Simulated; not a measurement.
Ge2+, 30 electrons, occupied as [Ar] 3d10 4s1.5 4f0.5 (fractional occupations, a model configuration). All-electron calculation, Dirac Kohn-Sham, B86b exchange with PBE correlation, spin-unpolarised, spherical densities, finite nucleus; open shells fill j = l - 1/2 first; Fermi nuclear charge, rms radius 4.0742 fm. Program: a radial shooting solver on a logarithmic mesh with Libxc functionals.

Unscreened Slater integrals over Kohn-Sham orbitals (cm^-1). Large and small components are both included. Empty in this configuration: 4f7/2.

integral,value
"F0(4f5/2,4f5/2)",30793
"F2(4f5/2,4f5/2)",17058
"F4(4f5/2,4f5/2)",11365
"F0(4f5/2,4s1/2)",38499
"G3(4f5/2,4s1/2)",1740.3
"F0(4f5/2,3d5/2)",38678
"F2(4f5/2,3d5/2)",1310.2
"F4(4f5/2,3d5/2)",203.95
"G1(4f5/2,3d5/2)",138.12
"G3(4f5/2,3d5/2)",77.220
"G5(4f5/2,3d5/2)",52.422
"F0(4f5/2,3d3/2)",38678
"F2(4f5/2,3d3/2)",1293.1
"G1(4f5/2,3d3/2)",134.11
"G3(4f5/2,3d3/2)",74.961
"F0(4f5/2,4f7/2)",30792
"F2(4f5/2,4f7/2)",17058
"F4(4f5/2,4f7/2)",11365
"G2(4f5/2,4f7/2)",17057
"G4(4f5/2,4f7/2)",11365
"G6(4f5/2,4f7/2)",8402.4
"F0(4s1/2,4s1/2)",104280
"F0(4s1/2,3d5/2)",131820
"G2(4s1/2,3d5/2)",13593
"F0(4s1/2,3d3/2)",131920
"G2(4s1/2,3d3/2)",13412
"F0(4s1/2,4f7/2)",38498
"G3(4s1/2,4f7/2)",1740.0
"F0(3d5/2,3d5/2)",278080
"F2(3d5/2,3d5/2)",129720
"F4(3d5/2,3d5/2)",80914
"F0(3d5/2,3d3/2)",279010
"F2(3d5/2,3d3/2)",130150
"G2(3d5/2,3d3/2)",129950
"G4(3d5/2,3d3/2)",81063
"F0(3d5/2,4f7/2)",38677
"F2(3d5/2,4f7/2)",1310.0
"F4(3d5/2,4f7/2)",203.88
"G1(3d5/2,4f7/2)",138.11
"G3(3d5/2,4f7/2)",77.218
"G5(3d5/2,4f7/2)",52.420
"F0(3d3/2,3d3/2)",279950
"F2(3d3/2,3d3/2)",130580
"F0(3d3/2,4f7/2)",38677
"F2(3d3/2,4f7/2)",1292.9
"G3(3d3/2,4f7/2)",74.920
"G5(3d3/2,4f7/2)",50.857
"F0(4f7/2,4f7/2)",30792
"F2(4f7/2,4f7/2)",17057
"F4(4f7/2,4f7/2)",11365
"F6(4f7/2,4f7/2)",8402.6

Timing: the calculation behind this needed 0.16 s on one thread (processor not recorded).
